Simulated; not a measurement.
C2H6OSSi (`OC1(S)C[SiH2]1`), relaxed with RKS PBE0-D4/def2-TZVP in the Gaussian-basis code of the program from a PBE-D4/def2-SVP geometry. The force threshold is 0.005 eV/Å; the program also tests the step.

Total charge 0; spin multiplicity 1.

Start:

```xyz
11

O     0.021   -0.645    1.639
C    -0.301   -0.096    0.400
S    -2.054    0.355    0.139
C     0.639    1.003   -0.156
Si    0.730   -0.632   -1.091
H    -0.178    0.042    2.311
H    -2.541   -0.919    0.163
H     1.489    1.229    0.511
H     0.187    1.897   -0.618
H     1.940   -1.482   -0.874
H     0.068   -0.753   -2.424
```

| step | energy (eV) | largest force (eV/Å) | largest move (Å) |
| --- | --- | --- | --- |
| 1 | -22920.9731 | 0.781 | 0.000 |
| 2 | -22921.0206 | 0.384 | 0.028 |
| 3 | -22921.0305 | 0.083 | 0.030 |
| 4 | -22921.0311 | 0.045 | 0.008 |
| 5 | -22921.0313 | 0.026 | 0.007 |
| 6 | -22921.0313 | 0.018 | 0.005 |
| 7 (rejected) | -22921.0313 | 0.011 | 0.007 |
| 8 | -22921.0314 | 0.009 | 0.003 |
| 9 | -22921.0314 | 0.009 | 0.006 |
| 10 | -22921.0314 | 0.003 | 0.002 |

End:

```xyz
11

O     0.026   -0.620    1.643
C    -0.291   -0.102    0.394
S    -2.010    0.336    0.131
C     0.641    0.997   -0.163
Si    0.718   -0.613   -1.083
H    -0.204    0.044    2.307
H    -2.509   -0.911    0.132
H     1.486    1.204    0.488
H     0.187    1.888   -0.584
H     1.916   -1.455   -0.880
H     0.040   -0.768   -2.385
```

Hardware: 4 threads of an Arm Neoverse V2 on a shared host. Wall time 43 s, peak host memory 0.56 GiB.
